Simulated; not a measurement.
Computed with an electronic-structure code on PBE0-D4/def2-TZVP structures; ΔE is electronic, products minus reactants. CCSD(T)/CBS adds triple-zeta CCSD(T) − MP2 to the extrapolated MP2 energy (def2 sets, frozen cores). DFT in def2-TZVPP. For Ge outer-core shells are correlated without core-valence functions, which leaves a few kJ/mol of doubt a bond. Scalar relativity is left out up to krypton. One conformer a species, not always the lowest.

Consider the formal exchange of groups at the Si–O bond: `CO[SiH3]` + `C[SiH2][GeH2][F]` → `[F][GeH2][SiH2][SiH3]` + `COC`.

```tsv
level	ΔE (eV)
PBE-D4	1.38
r2SCAN-D4	1.57
ωB97X-V	1.57
B2PLYP	1.66
PBE0	1.46
HF/def2-TZVPP	1.75
HF/def2-QZVPP	1.77
CCSD/CBS(def2)	1.68
```

Task: What does CCSD(T)/CBS give? (Best estimate.)

Result: The calculation gave: +1.65 eV. The listed levels differ from it by -0.27, -0.08, -0.08, 0.01, -0.19, 0.10, 0.12, 0.03 eV.

Largest T1 diagnostic among the species: 0.013.

From PBE to PBE0 (25 % exact exchange), in def2-TZVPP and without D4, ΔE moves by +0.08 eV.

CCSD(T)/CBS has its own doubt, a few kJ/mol and more with outer-core shells, so smaller differences from it don't rank the levels.

Wall-clock times of runs on species here (9 to 11 atoms): PBE-D4/def2-TZVPP single point (4 runs), 1.1 to 2.4 s each; PBE0-D4/def2-TZVP vibrational analysis (3 runs), 36 s to 2.4 min each. They ran on 2 to 4 threads of various AMD EPYC and Arm Neoverse processors (where recorded). Some hosts were shared with other jobs. The program was a development build.
